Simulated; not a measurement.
All-electron atom: Pu II in [Rn] 5f6 7s1. All-electron calculation, scalar-relativistic Kohn-Sham, PBE, spin-unpolarised, spherical densities, finite nucleus; Fermi nuclear charge, rms radius 5.8948 fm. Program: a radial shooting solver on a logarithmic mesh with Libxc functionals.

Normalised radial functions P(r) = r R(r), r in bohr:

| r | 5s |
|---|---|
| 0.003076 | 0.2787 |
| 0.004235 | 0.2992 |
| 0.005786 | 0.2963 |
| 0.007968 | 0.2538 |
| 0.01097 | 0.1538 |
| 0.01511 | -0.0120 |
| 0.02065 | -0.2181 |
| 0.02843 | -0.4039 |
| 0.03915 | -0.4337 |
| 0.05392 | -0.1813 |
| 0.07425 | 0.3030 |
| 0.1014 | 0.6318 |
| 0.1397 | 0.3244 |
| 0.1924 | -0.5312 |
| 0.2649 | -0.8733 |
| 0.3619 | 0.0177 |
| 0.4984 | 1.2645 |
| 0.6864 | 1.4460 |
| 0.9453 | 0.7391 |
| 1.302 | 0.1827 |
| 1.778 | 0.0214 |
| 2.449 | 0.0009 |
| 3.373 | 0.0000 |
| 4.645 | 0.0000 |
| 6.345 | 0.0000 |
| 8.738 | 0.0000 |
| 12.03 | 0.0000 |

5s: eigenvalue -342.77 eV, 4 radial nodes at r = 0.0148, 0.0614, 0.159, 0.360 bohr, <r> = 0.640 bohr, 90 % of the charge inside 0.902 bohr.

The run behind this needed 0.2 s (wall time) on one thread (processor not recorded).
